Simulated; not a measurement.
A set of 12 reactions (ligand exchange), with CCSD(T)/CBS values in kJ/mol:

```json
{"reaction": "`[AlH2][S][SnH3]` + `C[SiH2]N` → `C[SiH2][NH][SnH3]` + `[AlH2][SH]`", "ΔE": "61.9"}
{"reaction": "`[CH3][GaH][O]CO` + HCl → `[CH3][GaH][Cl]` + `OCO`", "ΔE": "-55.7"}
{"reaction": "`C#C[SiH](F)F` + `C=C=N` → `C=C=N[SiH](F)F` + `C#C`", "ΔE": "-35.8"}
{"reaction": "`O=C=N[SiH2]F` + `BN[SiH3]` → `BN([SiH3])[SiH2]F` + `N=C=O`", "ΔE": "41.2"}
{"reaction": "`CSC([SiH3])S` + `O[SiH2][SiH3]` → `[SiH3]O[SiH2][SiH3]` + `CSCS`", "ΔE": "-114.2"}
{"reaction": "`FC([SiH3])SS` + `[CH3][AlH][TeH]` → `[CH3][AlH][Te][SiH3]` + `FCSS`", "ΔE": "-82.0"}
{"reaction": "`BCC(F)Br` + `CC(N)O` → `BNC(C)O` + `CC(F)Br`", "ΔE": "-152.9"}
{"reaction": "`CS[SiH2][SiH3]` + H₂Te → `[SiH3][SiH2][TeH]` + CH₃SH", "ΔE": "-8.5"}
{"reaction": "`CC(C)NB(F)Cl` + `O[SiH3]` → `FB(Cl)O[SiH3]` + `CC(C)N`", "ΔE": "-3.6"}
{"reaction": "`C[SiH]([AlH2])N[SiH3]` + `[NH2][Ge][OH]` → `[NH2][Ge][O][SiH3]` + `C[SiH](N)[AlH2]`", "ΔE": "-31.4"}
{"reaction": "`CO[SiH](C)[GeH3]` + NH₃ → `CO[SiH](C)N` + GeH₄", "ΔE": "-51.5"}
{"reaction": "`C[SiH](O)I` + `C=C[SiH](O)O` → `C=C[Si@@H](O)O[Si@@H](C)O` + HI", "ΔE": "-34.6"}
```

Gas-phase electronic energies from the program, PBE0-D4/def2-TZVP geometries. CBS: MP2 limit from def2 TZ/QZ plus the TZ coupled-cluster correction, frozen cores. This one scheme is used for every species. Functionals use def2-TZVPP. B3LYP here is the variant with VWN-RPA as its local correlation; programs differ in this. def2 core potentials past Kr. For Br, Ga, Ge, I, Sn, Te outer-core shells are correlated without core-valence functions, which leaves a few kJ/mol of doubt a bond. Scalar relativity is left out up to krypton. One conformer a species, not always the lowest. Close contacts that the SMILES don't draw, and that count in the energies: O···Ga 2.20 Å in `[CH3][GaH][O]CO`; H···Al 2.00 Å in `C[SiH]([AlH2])N[SiH3]`.

Problem. Give the mean, mean absolute and largest difference (level minus CCSD(T)/CBS, kJ/mol) for: PBE-D4, B3LYP-D4, ωB97X-V, ωB97M-V, PBE, PBE0, MP2/def2-TZVPP, SCS-MP2/def2-TZVPP, HF/def2-QZVPP, MP2/def2-QZVPP, SCS-MP2/def2-QZVPP, HF/CBS(def2), MP2/CBS(def2), CCSD/CBS(def2). (Best estimate.)

Solution. The calculation gave: 
```json
{"level": "PBE-D4", "mean": "5.2", "mean absolute": "6.7", "largest": "13.8"}
{"level": "B3LYP-D4", "mean": "-1.4", "mean absolute": "3.7", "largest": "-7.7"}
{"level": "ωB97X-V", "mean": "-0.3", "mean absolute": "2.5", "largest": "4.7"}
{"level": "ωB97M-V", "mean": "0.0", "mean absolute": "2.7", "largest": "-6.6"}
{"level": "PBE", "mean": "4.8", "mean absolute": "7.1", "largest": "14.3"}
{"level": "PBE0", "mean": "2.3", "mean absolute": "5.1", "largest": "-13.6"}
{"level": "MP2/def2-TZVPP", "mean": "-0.3", "mean absolute": "2.4", "largest": "6.0"}
{"level": "SCS-MP2/def2-TZVPP", "mean": "-1.9", "mean absolute": "3.9", "largest": "-7.4"}
{"level": "HF/def2-QZVPP", "mean": "-10.8", "mean absolute": "15.8", "largest": "-34.7"}
{"level": "MP2/def2-QZVPP", "mean": "-0.4", "mean absolute": "2.6", "largest": "-6.4"}
{"level": "SCS-MP2/def2-QZVPP", "mean": "-2.1", "mean absolute": "2.8", "largest": "-7.6"}
{"level": "HF/CBS(def2)", "mean": "-10.9", "mean absolute": "15.8", "largest": "-35.0"}
{"level": "MP2/CBS(def2)", "mean": "0.0", "mean absolute": "3.3", "largest": "10.1"}
{"level": "CCSD/CBS(def2)", "mean": "-1.5", "mean absolute": "2.4", "largest": "-5.3"}
```

The largest T1 diagnostic in the set is 0.018, for `N=C=O` (customary mark 0.02).

CCSD(T)/CBS is a level of theory with its own doubt, and the functionals carry their triple-zeta basis error, so these figures describe this set and don't rank the functionals.

Wall-clock times of runs on species here (2 to 18 atoms): PBE-D4/def2-TZVPP single point (48 runs), 0.25 to 4.9 s each on 2 to 8 threads, plus one NVIDIA H100 GPU for 4 of the runs; B3LYP-D4/def2-TZVPP single point (48 runs), 0.25 to 8.5 s each on 2 to 8 threads, plus one NVIDIA H100 GPU for 4 of the runs; wB97X-V/def2-TZVPP single point (48 runs), 0.6 to 14 s each on 2 to 8 threads, plus one NVIDIA H100 GPU for 4 of the runs; CCSD(T)/def2-QZVPP single point (12 runs), 0.95 to 59 s each on 2 to 4 threads, plus one NVIDIA H100 GPU for 2 of the runs; PBE0-D4/def2-TZVP relaxation (48 runs), 0.65 s to 3.1 min each on 2 to 8 threads, plus one NVIDIA H100 GPU for 4 of the runs; PBE0-D4/def2-TZVP vibrational analysis (33 runs), 1.5 s to 3.7 min each on 2 to 8 threads. They ran on various AMD EPYC, Arm Neoverse and Intel Xeon processors (where recorded). Some hosts and some GPUs were shared with other jobs. The program was a development build.
